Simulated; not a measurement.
# Telling isomers of CH5FOSi+ apart by their spectra

These gas-phase data were calculated for one isomer of CH5FOSi+ at B3LYP-D3(BJ)/def2-SVP (harmonic, unscaled wavenumbers; equilibrium rotational constants with average atomic masses):

* rotational constants: 6.653, 5.315, 3.43 GHz
* all wavenumbers above 1500 cm⁻¹: 3759, 3659, 3150, 3137, 3026, 1583

Candidates:

(1) the doublet with the links of `C[Si]([OH2+])F`
(2) the doublet with the links of `[CH2][Si@@H]([OH2+])F`
(3) the doublet with the links of `C[OH+][SiH]F`

Q: Which candidate do the data belong to?

A: Candidate (1). No mode falls between 2000 and 2380 cm⁻¹, where the Si–H stretch of (2), (3) would stand.

The same quantities for all candidates:

```tsv
	rotational constants (GHz)	wavenumbers above 1500 cm⁻¹	E above the lowest, B3LYP-D3(BJ)/def2-SVP (kcal/mol)
(1)	6.653, 5.315, 3.43	3759, 3659, 3150, 3137, 3026, 1583	0.0
(2)	6.176, 5.73, 3.551	3745, 3662, 3243, 3133, 2369, 1602	9.6
(3)	17.26, 3.07, 2.7	3680, 3214, 3211, 3081, 2145	20.7
```

Harmonic stretches to hydrogen usually lie a few per cent above observed fundamentals. Each candidate is one conformer. Open shells are spin-unrestricted. Programs: an electronic-structure code.

Run times: 6 timed runs behind this (inputs of 9 atoms) took 73 s to 3.8 min of wall time each (median 2.6 min), on 2 threads of Intel Xeon at 2.5 GHz (Skylake/Cascade Lake). Launch command: `dft run input.yaml --threads 2 --pin off --max-ram 4350MiB --events-out events.jsonl --progress --plain --runs-dir runs`. The hosts were shared, so the times are rough. The program was a development build.
